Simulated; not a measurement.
`S[SiH2][SiH2][GeH3]` + `CB(C)[SiH3]` → `[SiH3][SiH2][SiH2][GeH3]` + `CB(C)S`  (redistribution)

Computed with an electronic-structure code on PBE0-D4/def2-TZVP structures; ΔE is electronic, products minus reactants. CBS: MP2 limit from def2 TZ/QZ plus the TZ coupled-cluster correction, frozen cores. DFT in def2-TZVPP. B3LYP here is the variant with VWN-RPA as its local correlation; programs differ in this. For Ge outer-core shells are correlated without core-valence functions, which leaves a few kJ/mol of doubt a bond. Scalar relativity is left out up to krypton. Each species was taken in one conformer, which may not be the lowest.

`S[SiH2][SiH2][GeH3]`:

```xyz
12

S    -2.692    0.363    0.617
Si   -0.944    1.579    0.360
Si    0.972    0.288    0.701
Ge    0.958   -1.530   -0.837
H    -2.296   -0.596   -0.237
H    -0.907    2.205   -0.990
H    -1.094    2.653    1.376
H     0.974   -0.236    2.093
H     2.205    1.097    0.488
H     1.042   -1.004   -2.279
H    -0.352   -2.329   -0.699
H     2.133   -2.489   -0.592
```

`CB(C)[SiH3]`:

Cartesian coordinates in Å:
```
C 1.313 -0.208 -0.973
B -0.008 0.048 -0.182
C -1.199 0.808 -0.846
Si -0.129 -0.590 1.743
H 2.217 -0.311 -0.369
H 1.160 -1.192 -1.449
H 1.489 0.499 -1.789
H -2.189 0.463 -0.540
H -1.125 1.842 -0.471
H -1.147 0.868 -1.937
H 0.608 0.379 2.610
H -1.519 -0.691 2.274
H 0.529 -1.916 1.929
```

`[SiH3][SiH2][SiH2][GeH3]`:

Z-matrix (Å, degrees):
```
Si
Si 1 2.338
H 1 1.488 2 109.9
H 1 1.488 2 111.3 3 120.6
H 1 1.488 2 109.5 3 -119.1
Si 2 2.337 1 109.6 3 58.5
H 2 1.490 1 110.1 3 -63.6
H 2 1.490 1 109.2 3 177.7
Ge 6 2.380 2 109.8 1 54.9
H 6 1.490 2 109.4 1 -64.6
H 6 1.490 2 110.8 1 176.1
H 9 1.538 6 110.1 2 -64.6
H 9 1.538 6 111.3 2 175.1
H 9 1.538 6 110.3 2 54.7
```

`CB(C)S`:

```xyz
11

C    -0.237    1.224    0.481
B     0.098   -0.079   -0.322
C     0.047   -1.491    0.358
S     0.536   -0.046   -2.063
H     0.184    1.190    1.490
H    -1.326    1.272    0.615
H     0.073    2.155    0.004
H     0.151   -2.338   -0.322
H     0.854   -1.556    1.098
H    -0.883   -1.613    0.925
H     0.504    1.282   -2.265
```

| level | ΔE (kJ/mol) |
| --- | --- |
| PBE-D4 | -71.3 |
| B3LYP-D4 | -66.3 |
| HF/def2-TZVPP | -59.9 |
| MP2/def2-TZVPP | -70.0 |
| CCSD/def2-TZVPP | -68.0 |
| MP2/def2-QZVPP | -67.5 |
| HF/CBS(def2) | -58.7 |
| CCSD/CBS(def2) | -64.3 |

(1) What does CCSD(T)/CBS give? (Best estimate.)

Largest T1 diagnostic among the species: 0.013.

Results:

(1) The program gave: -66.4 kJ/mol. The listed levels differ from it by -4.9, 0.1, 6.5, -3.6, -1.6, -1.1, 7.7, 2.1 kJ/mol.

In def2-TZVPP, CCSD(T) changes the Hartree–Fock value by −10.2 kJ/mol (the triples alone add −2.2 kJ/mol) and MP2 changes it by −10.1 kJ/mol.

CCSD(T)/CBS has its own doubt, a few kJ/mol and more with outer-core shells, so smaller differences from it don't rank the levels.

Wall times of runs on species here (11 to 14 atoms): PBE-D4/def2-TZVPP single point (4 runs), 1.9 to 3.6 s each; PBE0-D4/def2-TZVPP single point (4 runs), 2.2 to 4.8 s each; B3LYP-D4/def2-TZVPP single point (4 runs), 3.5 to 7.5 s each; PBE0-D4/def2-TZVP relaxation (4 runs), 26 to 45 s each; PBE0-D4/def2-TZVP vibrational analysis (3 runs), 1.8 to 2.9 min each; CCSD(T)/def2-TZVPP single point (4 runs), 86 s to 4.2 min each. They ran on 2 to 8 threads of Arm Neoverse V1 or Arm Neoverse V2 (where recorded). Some hosts were shared, so the times are rough. The program was a development build.
